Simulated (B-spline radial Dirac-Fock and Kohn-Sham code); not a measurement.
# Scattering functions of Ds⁶⁵⁺

System: Ds⁶⁵⁺, configuration [Kr] 4d9 (predicted ground configuration).

Input of the calculation (task.json; shells as n, l, electrons):

```json
{"items": [{
  "Z": 110,
  "q": 65,
  "cfg": [[1, 0, 2], [2, 0, 2], [2, 1, 6], [3, 0, 2], [3, 1, 6], [3, 2, 10], [4, 0, 2], [4, 1, 6], [4, 2, 9]],
  "A": 282,
  "rrms": 6.0522,
  "do": ["scatter"],
  "s": [0.0, 0.05, 0.1, 0.15, 0.2, 0.25, 0.3, 0.35, 0.4, 0.45, 0.5, 0.6, 0.7, 0.8, 0.9, 1.0, 1.1, 1.2, 1.4, 1.6, 1.8, 2.0, 2.5, 3.0, 3.5, 4.0, 5.0, 6.0],
  "pz": [0, 0.1, 0.2, 0.3, 0.4, 0.5, 0.6, 0.8, 1.0, 1.2, 1.4, 1.6, 1.8, 2.0, 2.5, 3.0, 4.0, 5.0, 7.0, 10.0, 15.0, 20.0, 30.0, 40.0, 60.0, 100.0],
  "hv_scatter": [1000, 2000, 5000, 17479.3, 20000, 30000, 100000, 500000]
}]}
```

Run with: `python xray_run.py task.json out`

Calculated with a radial atomic solver, using Dirac-Fock orbitals of the configuration average with a finite nucleus. f₀ is the Fourier transform of the spherical electron density, S the Waller-Hartree incoherent function, and s = sin θ/λ.

```tsv
s (Å⁻¹)	f₀	S
0	45.000	0.000
0.05	44.974	0.022
0.1	44.896	0.088
0.15	44.767	0.197
0.2	44.587	0.348
0.25	44.357	0.539
0.3	44.078	0.770
0.35	43.753	1.038
0.4	43.382	1.341
0.45	42.968	1.676
0.5	42.512	2.041
0.6	41.487	2.848
0.7	40.327	3.739
0.8	39.054	4.691
0.9	37.691	5.683
1	36.264	6.694
1.1	34.794	7.711
1.2	33.305	8.719
1.4	30.351	10.680
1.6	27.542	12.541
1.8	24.979	14.300
2	22.719	15.967
2.5	18.438	19.782
3	15.701	23.059
3.5	13.789	25.727
4	12.189	27.857
5	9.335	31.089
6	7.166	33.568
```

f₀ starts at the number of electrons, 45, and has fallen to half at s ≈ 2.03 Å⁻¹. The sum of ⟨r²⟩ over the electrons is 1.413 bohr².
